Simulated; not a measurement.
Sr23+, configuration [Ne] 3s2 3p3.

Calculated with a radial shooting solver on a logarithmic mesh with Libxc functionals: scalar-relativistic Kohn-Sham, PBE, spin-polarised, spherical densities, point nucleus; open shells are filled with parallel spins first (spin-orbit coupling, left out, can overturn this in heavy ions).

Energy parts (eV):
total: -77320.594
kinetic: 79534.703
electron-nucleus: -169501.478
Hartree: 14631.059
exchange-correlation: -1984.878

Orbitals (lengths in bohr, moments of r in powers of bohr; <r^-3> diverges for s and p1/2):
| orbital | occ. | eigenvalue (eV) | <r^-3> |
|---|---|---|---|
| 1s up | 1 | -16965.20 | - |
| 1s down | 1 | -16960.97 | - |
| 2s up | 1 | -3153.368 | - |
| 2s down | 1 | -3150.073 | - |
| 2p up | 3 | -2921.644 | 1841 |
| 2p down | 3 | -2916.932 | 1839 |
| 3s up | 1 | -1153.974 | - |
| 3s down | 1 | -1137.998 | - |
| 3p up | 3 | -1079.381 | 416.6 |
| 3p down | 0 | -1063.500 | 415.6 |

The highest occupied level is 3p up at -1079.4 eV. For comparison, the ionisation energy in NIST's Atomic Spectra Database is 1105 eV (semi-empirical). In exact Kohn-Sham theory the highest level is minus the ionisation energy, but local and semilocal functionals leave it too shallow, through self-interaction and a potential that decays too fast; potentials with the right tail come closer.

Run on one thread of a shared host, so times are rough (Intel(R) Xeon(R) Platinum 8375C CPU @ 2.90GHz): 0.1 s of CPU time, 0.1 s wall, 13 iterations on 2476 mesh points.
